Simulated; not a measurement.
Results of a calculation; reference values are marked as such.
Species: W. Configuration: [Xe] 4f14 5d4 6s2 (the NIST ground configuration). Code: a radial shooting solver on a logarithmic mesh with Libxc functionals. Model: scalar-relativistic Kohn-Sham, PBEsol, spin-polarised, spherical densities, point nucleus; open shells are filled with parallel spins first (spin-orbit coupling, left out, can overturn this in heavy ions).

Normalised radial functions P(r) = r R(r), r in bohr:

r          6s down
0.0007894   0.0153
0.001078    0.0194
0.001462    0.0243
0.001997    0.0301
0.002706    0.0366
0.003697    0.0434
0.005011    0.0495
0.006845    0.0534
0.009277    0.0526
0.01267     0.0438
0.01718     0.0240
0.02328    -0.0077
0.0318     -0.0477
0.0431     -0.0788
0.05888    -0.0774
0.0798     -0.0239
0.109       0.0678
0.1478      0.1204
0.2019      0.0526
0.2736     -0.1029
0.3737     -0.1699
0.5065     -0.0167
0.692       0.2213
0.9378      0.2570
1.281      -0.0020
1.736      -0.3590
2.372      -0.5868
3.215      -0.5854
4.392      -0.4059
5.952      -0.1979
8.132      -0.0629
11.02      -0.0122

6s down: eigenvalue -4.783 eV, 5 radial nodes at r = 0.0218, 0.0870, 0.225, 0.517, 1.28 bohr, <r> = 3.33 bohr, 90 % of the charge inside 4.99 bohr.

The calculation behind this took 0.42 s of wall time on one thread (processor not recorded).
